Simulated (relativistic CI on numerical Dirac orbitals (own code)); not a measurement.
# Electric-dipole transitions in Rg⁵¹⁺

Calculated at this level of theory: Dirac-Coulomb-Breit CI, orbitals from a KLI potential per configuration, model QED (radiative potential, 1s self-energy scaled to tabulated hydrogen-like ionisation energies up to Z = 110 and extrapolated), unscaled Slater integrals (own radial code, finite nucleus).

Configurations in the expansion (outside the closed core [Ar] 3d10 4s2): 4p⁶4d¹⁰4f¹⁴, 4p⁶4d¹⁰4f¹³5s, 4p⁶4d¹⁰4f¹²5s², 4p⁶4d¹⁰4f¹³5p, 4p⁶4d¹⁰4f¹²5s5p, 4p⁶4d⁹4f¹⁴5s, 4p⁶4d¹⁰4f¹³5d, 4p⁶4d⁹4f¹³5s², 4p⁶4d¹⁰4f¹²5s5d, 4p⁶4d¹⁰4f¹²5p², 4p⁶4d¹⁰4f¹³5f, 4p⁶4d⁹4f¹³5s5p, 4p⁶4d⁹4f¹⁴5p, 4p⁶4d¹⁰4f¹²5p5d, 4p⁶4d¹⁰4f¹³6s, 4p⁶4d⁸4f¹⁴5s², 4p⁶4d¹⁰4f¹³5g, 4p⁶4d⁹4f¹³5s5d, 4p⁶4d⁹4f¹³5p², 4p⁶4d¹⁰4f¹²5d², 4p⁵4d¹⁰4f¹³5s², 4p⁶4d⁹4f¹⁴5d, 4p⁶4d¹⁰4f¹³6p, 4p⁵4d¹⁰4f¹⁴5s, 4p⁶4d⁸4f¹⁴5s5p, 4p⁶4d⁹4f¹³5p5d, 4p⁶4d¹⁰4f¹³6d, 4p⁵4d¹⁰4f¹³5s5p, 4p⁶4d⁹4f¹⁴5f, 4p⁶4d¹⁰4f¹³6f, 4p⁶4d⁸4f¹⁴5s5d, 4p⁶4d⁸4f¹⁴5p², 4p⁶4d⁹4f¹³5d², 4p⁶4d¹⁰4f¹³7s, 4p⁶4d⁹4f¹⁴6s, 4p⁵4d¹⁰4f¹⁴5p. Levels of other configurations are missing.

```csv
λ vac (Å),Lower,Upper,A (s⁻¹),gf,Branching (%)
23.431,4p⁶4d¹⁰4f¹²5s² ³H6 [14],4p⁶4d⁹4f¹³5s² ³G°5 [286],8.83e+12,8.00e+00,95.3
23.795,4p⁶4d¹⁰4f¹³5s ¹F°3 [3],4p⁶4d⁹4f¹⁴5s ¹D2 [41],5.52e+12,2.34e+00,95.8
23.841,4p⁶4d¹⁰4f¹³5s ³F°4 [2],4p⁶4d⁹4f¹⁴5s ³D3 [40],5.10e+12,3.04e+00,91.5
28.130,4p⁶4d¹⁰4f¹²5s5p ³I°7 [33],4p⁶4d¹⁰4f¹²5s5d ³K8 [325],6.32e+12,1.27e+01,99.1
28.499,4p⁶4d¹⁰4f¹³5p ³G3 [8],4p⁶4d¹⁰4f¹³5d ³H°4 [76],5.10e+12,5.59e+00,98.5
28.538,4p⁶4d¹⁰4f¹³5p ³G4 [7],4p⁶4d¹⁰4f¹³5d ³H°5 [51],4.87e+12,6.54e+00,98.6
31.804,4p⁶4d¹⁰4f¹²5s² ¹I6 [26],4p⁶4d¹⁰4f¹²5s5p ¹I°6 [209],4.99e+12,9.84e+00,99.9
31.946,4p⁶4d¹⁰4f¹²5s² ³H6 [14],4p⁶4d¹⁰4f¹²5s5p ³H°6 [139],4.69e+12,9.33e+00,100.0
32.025,4p⁶4d¹⁰4f¹²5s² ³F4 [15],4p⁶4d¹⁰4f¹²5s5p ³G°5 [141],4.06e+12,6.87e+00,85.7
32.100,4p⁶4d¹⁰4f¹²5s² ³F4 [15],4p⁶4d¹⁰4f¹²5s5p ³F°4 [140],3.78e+12,5.25e+00,99.9
32.150,4p⁶4d¹⁰4f¹²5s² ³H5 [22],4p⁶4d¹⁰4f¹²5s5p ³I°6 [184],4.71e+12,9.49e+00,100.0
32.165,4p⁶4d¹⁰4f¹²5s² ¹I6 [26],4p⁶4d¹⁰4f¹²5s5p ¹K°7 [205],4.50e+12,1.05e+01,100.0
32.179,4p⁶4d¹⁰4f¹²5s² ³H6 [14],4p⁶4d¹⁰4f¹²5s5p ³I°7 [136],4.74e+12,1.10e+01,100.0
32.292,4p⁶4d¹⁰4f¹²5s² ³H6 [14],4p⁶4d¹⁰4f¹²5s5p ³G°5 [133],3.24e+12,5.57e+00,82.5
32.308,4p⁶4d¹⁰4f¹³5s ³F°4 [2],4p⁶4d¹⁰4f¹³5p ³F4 [13],2.08e+12,2.93e+00,59.2
32.616,4p⁶4d¹⁰4f¹³5s ¹F°3 [3],4p⁶4d¹⁰4f¹³5p ¹F3 [12],2.57e+12,2.87e+00,78.5
32.696,4p⁶4d¹⁰4f¹³5s ³F°4 [2],4p⁶4d¹⁰4f¹³5p ³G5 [10],3.40e+12,6.00e+00,100.0
32.698,4p⁶4d¹⁰4f¹³5s ³F°3 [5],4p⁶4d¹⁰4f¹³5p ³G4 [17],3.40e+12,4.91e+00,99.8
32.798,4p⁶4d¹⁰4f¹³5s ¹F°3 [3],4p⁶4d¹⁰4f¹³5p ¹D2 [11],3.03e+12,2.45e+00,99.8
58.047,4p⁶4d¹⁰4f¹³5p ³G5 [10],4p⁶4d¹⁰4f¹³5d ³H°6 [84],9.49e+11,6.23e+00,99.7
```

Terms are leading LS components. Brackets give the number of a level in order of energy, since labels repeat. The list gives strong lines, with weight on those to low levels, without lines whose two gauges differ by over a factor of 2.5, among the lowest 400 of 4990 levels, so that lines to higher ones, which can be the strongest, are missing. Levels whose partners in the same complex of configurations lie outside the list can be far off, and so can their lines. Rates are taken at the computed energies, electric ones in the length gauge.

At this charge energies of transitions that change n are usually good to better than 1 %, and those within a shell (Δn = 0) to a few per cent.

LS names give the leading component of a level, which can be under half, so a name can repeat, a term be missing and a line seem to break the LS rules.

Cost: the run behind this needed 9.9 s of wall time on one thread (processor not recorded).
